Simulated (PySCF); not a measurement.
C₄H₁₁Ge, doublet, geometry from GFN2-xTB; HF/3-21G run with PySCF.

A correct input:

Input for PySCF:
```python
from pyscf import gto, scf

mol = gto.Mole()
mol.atom = '''
    C    -1.85035356    1.56009507    0.14592461
    C    -1.57669076    0.11504733   -0.06642678
    C    -2.07325179   -0.86283119    0.93630274
    C    -0.47103887   -0.27125152   -0.93856462
    Ge    1.35925460   -0.13968053   -0.06768165
    H    -2.85248235    1.71641892    0.54198171
    H    -1.74655752    2.11849549   -0.78413121
    H    -1.14053095    1.99270829    0.86601577
    H    -1.39644362   -0.91652367    1.80145150
    H    -2.13128078   -1.86437527    0.51056702
    H    -3.05654015   -0.57954374    1.30802397
    H    -0.56352042   -1.30878474   -1.26621876
    H    -0.41699272    0.36701745   -1.82302937
    H     1.48452088   -1.01152390    1.14606699
    H     2.47398997   -0.54191736   -0.99123372
    H     1.67770040    1.25144752    0.39290304
'''
mol.basis = '3-21g'
mol.spin = 1
mol.verbose = 4
mol.build()

mf = scf.UHF(mol)
mf.kernel()
mf.analyze()
```

It converges to -2222.29199 Eh.

Edit:
```diff
-    H     1.48452088   -1.01152390    1.14606699
+H     1.48452088   -1.01152390
```

Problem. Predict the outcome of the edited job.

Solution. The z coordinate of atom 14 was lost. The program stops before any SCF cycle: `ValueError: Coordinates error in H     1.48452088   -1.01152390`.

Edit:
```diff
 mol.basis = '3-21g'
-mol.spin = 1
 mol.build()
```

Problem. What does the program do after this edit?

Solution. spin was left out for an open shell. The program stops before any SCF cycle: `RuntimeError: Electron number 67 and spin 0 are not consistent`.

Edit:
```diff
-    H     1.48452088   -1.01152390    1.14606699
+H     1.41562443   -0.53201005    0.47850524
```

Problem. Predict the outcome of the edited job.

Solution. Atom 14 was placed far too close to atom 5. The run ends without an error, but with the wrong result: -2221.12075 Eh against -2222.29199 Eh for the correct input (735.0 kcal/mol). Signs: nuclear repulsion 360.32 Eh in place of 345.83 Eh.

Edit:
```diff
 mol.atom = '''
-    C    -1.85035356    1.56009507    0.14592461
-    C    -1.57669076    0.11504733   -0.06642678
-    C    -2.07325179   -0.86283119    0.93630274
-    C    -0.47103887   -0.27125152   -0.93856462
-    Ge    1.35925460   -0.13968053   -0.06768165
-    H    -2.85248235    1.71641892    0.54198171
-    H    -1.74655752    2.11849549   -0.78413121
-    H    -1.14053095    1.99270829    0.86601577
-    H    -1.39644362   -0.91652367    1.80145150
-    H    -2.13128078   -1.86437527    0.51056702
-    H    -3.05654015   -0.57954374    1.30802397
-    H    -0.56352042   -1.30878474   -1.26621876
-    H    -0.41699272    0.36701745   -1.82302937
-    H     1.48452088   -1.01152390    1.14606699
-    H     2.47398997   -0.54191736   -0.99123372
-    H     1.67770040    1.25144752    0.39290304
+C    -3.49666146    2.94815241    0.27575755
+C    -2.97951372    0.21740795   -0.12552842
+C    -3.91787807   -1.63051464    1.76935575
+C    -0.89013446   -0.51259108   -1.77363008
+Ge    2.56861893   -0.26395795   -0.12789978
+H    -5.39041042    3.24356167    1.02419700
+H    -3.30051537    4.00337627   -1.48179323
+H    -2.15529113    3.76567291    1.63653262
+H    -2.63889599   -1.73197872    3.40424996
+H    -4.02753697   -3.52315865    0.96483184
+H    -5.77602377   -1.09517895    2.47180707
+H    -1.06489926   -2.47324471   -2.39280667
+H    -0.78800204    0.69356246   -3.44502623
+H     2.80533789   -1.91150314    2.16575273
+H     4.67516348   -1.02407539   -1.87316026
+H     3.17039428    2.36489307    0.74247914
 '''
```

Problem. What happens when this is run?

Solution. Coordinates in bohr were typed where the program reads ångström. The run doesn't converge: `SCF not converged.`.
